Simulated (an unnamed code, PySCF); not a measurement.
System: C4H8F, net charge 0, doublet state. It need not be the lowest isomer of its formula. 
Structure (B3LYP-D3(BJ)/def2-TZVP (unnamed code) minimum search):
SMILES: F[CH]CCC
```xyz
13

C      2.3583     0.0081     0.0880
C      0.9293    -0.4934    -0.0917
C     -0.0764     0.6623    -0.2804
C     -1.4796     0.2271    -0.4305
F     -2.0400    -0.3366     0.6674
H      2.6869     0.5841    -0.7805
H      2.4400     0.6553     0.9644
H      3.0550    -0.8214     0.2204
H      0.6268    -1.0828     0.7768
H      0.8726    -1.1596    -0.9570
H      0.0014     1.3409     0.5768
H      0.1950     1.2399    -1.1690
H     -1.9075    -0.1521    -1.3512
```
Charge 0, spin multiplicity 2.

Total electronic energies in hartree. Cores are frozen in the correlated levels unless marked. UHF or UKS for open shells. No spin-orbit coupling. Non-relativistic. CBS marks a two-point X^-3 extrapolation of the correlation energy; Hartree-Fock from the larger set. The bracket is a focal-point correction in the basis named.

| level | program | energy (Eh) |
|---|---|---|
| HF/STO-3G | unnamed code | -252.28160 |
| HF/cc-pVTZ | unnamed code | -255.61425 |
| RI-HF/cc-pVTZ | unnamed code | -255.61418 |
| revPBE-D4/def2-TZVPD | unnamed code + dftd4 | -257.06883 |
| r2SCAN/def2-TZVPD | unnamed code | -256.98518 |
| B3LYP/def2-TZVPD | unnamed code | -257.13381 |
| PBE0/6-31G* | unnamed code | -256.72686 |
| PBE0-D3(BJ)/def2-TZVP | unnamed code + dftd3 | -256.83984 |
| PBE0-D3(BJ)/def2-TZVPD | unnamed code + dftd3 | -256.84124 |
| PBE0-D4/def2-TZVP | unnamed code + dftd4 | -256.83904 |
| PBE0-D4/def2-TZVPD | unnamed code + dftd4 | -256.84044 |
| PBE0/def2-QZVPP | unnamed code | (withheld) |
| TPSSh/def2-TZVPD | PySCF | -257.13864 |
| CAM-B3LYP-D4/def2-TZVPD | unnamed code + dftd4 | -257.01620 |
| LC-wPBE-D3(BJ)/def2-TZVPD | unnamed code + dftd3 | -256.98405 |
| LC-wPBE-D4/def2-TZVPD | unnamed code + dftd4 | -256.98489 |
| B2GP-PLYP-D4/def2-TZVPD | unnamed code + dftd4 | -256.86718 |
| PBE-QIDH/def2-TZVPD | unnamed code | -256.79290 |
| MP2/STO-3G | unnamed code | -252.48842 |
| MP2/cc-pVDZ | unnamed code | -256.26576 |
| SCS-MP2/STO-3G | unnamed code | -252.50935 |
| CCSD/STO-3G | unnamed code | -252.55899 |
| RI-MP2/CBS(cc-pVTZ,cc-pVQZ)+[CCSD(T)-MP2]/cc-pVTZ | unnamed code | -256.7463 |

Question: Fill in the missing entries.

Answer: 
- PBE0/def2-QZVPP, energy (Eh): -256.84950
